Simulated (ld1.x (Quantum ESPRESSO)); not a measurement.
PBEsol ultrasoft dataset for K, fully relativistic all-electron reference.

ld1.x (Quantum ESPRESSO) 7.5 was run on this input:

```
&input
   title='K', zed=19., rel=2, dft='PBESOL', iswitch=3,
   config='[Ar] 3d-2 4s0.75 4p0.25', rel_dist='average',
   nld=5, rlderiv=2.45, eminld=-5.0, emaxld=5.0, deld=0.02
 /
 &inputp
   pseudotype=3, tm=.true., lloc=-1, rcloc=1.60,
   nlcc=.false.,
   file_pseudopw='K.UPF', file_wfcaegen='ae.wfc', file_wfcncgen='nc.wfc', file_beta='beta', file_chi='chi', file_wfcusgen='us.wfc'
 /
6
3S  1  0   2.00   0.00  1.70  2.10  0.0
4S  2  0   0.75   0.00  1.70  2.10  0.0
3P  2  1   6.00   0.00  2.10  2.25  0.0
4P  3  1   0.25   0.00  2.10  2.25  0.0
3D  3  2  -2.00   0.15  1.70  2.00  0.0
3D  3  2  -2.00   2.70  1.70  2.00  0.0
 &test
   configts(1)='3s2 3p6 4s0.75 4p0.25'
 /
```

Command:

```bash
ld1.x < K.in > K.out
```

Output (shortened: banner, matrices, multipoles, cross overlaps and the repeated all-electron block are left out):

```
[... start of the log left out ...]
      Wfc   4P  rcut= 2.076  Using Troullier-Martins method
      Wfc-us  4P rcutus= 2.238  Estimated cut-off energy=    30.36 Ry

      Wfc   4P  rcut= 2.076  Using Troullier-Martins method
      Wfc-us  4P rcutus= 2.238  Estimated cut-off energy=    30.24 Ry

      Wfc   3D  rcut= 1.700  Using Troullier-Martins method
      Wfc-us  3D rcutus= 2.025  Estimated cut-off energy=    27.18 Ry

      Wfc   3D  rcut= 1.700  Using Troullier-Martins method
      Wfc-us  3D rcutus= 2.025  Estimated cut-off energy=    27.17 Ry
     Message from routine find_coeff:
     giving up minimization, the error is still 0.2046E+03

      Wfc   3D  rcut= 1.700  Using Troullier-Martins method
      Wfc-us  3D rcutus= 2.025  Estimated cut-off energy=    50.65 Ry
     Message from routine find_coeff:
     giving up minimization, the error is still 0.2237E+03

      Wfc   3D  rcut= 1.700  Using Troullier-Martins method
      Wfc-us  3D rcutus= 2.025  Estimated cut-off energy=    50.63 Ry

       Warning: n=2, l=1 expected 0 nodes, found 1
       Setting wfc to zero for this iteration
       (This warning will only be printed once per wavefunction)

     ------------------- End of pseudopotential generation -------------------

     Computing logarithmic derivative in   2.45796

 %%%%%%%%%%%%%%%%%%%%%%%%%%%%%%%%%%%%%%%%%%%%%%%%%%%%%%%%%%%%%%%%%%%%%%%%%%%%%%
     Error in routine run_pseudo (1):
     Errors in PS-KS equation
 %%%%%%%%%%%%%%%%%%%%%%%%%%%%%%%%%%%%%%%%%%%%%%%%%%%%%%%%%%%%%%%%%%%%%%%%%%%%%%

     stopping ...
```

The run stopped because the pseudo-atom solver did not find the valence states with the expected number of nodes, which is the usual sign of a ghost state.

The run took about 1.3 s on one core of a shared server CPU.
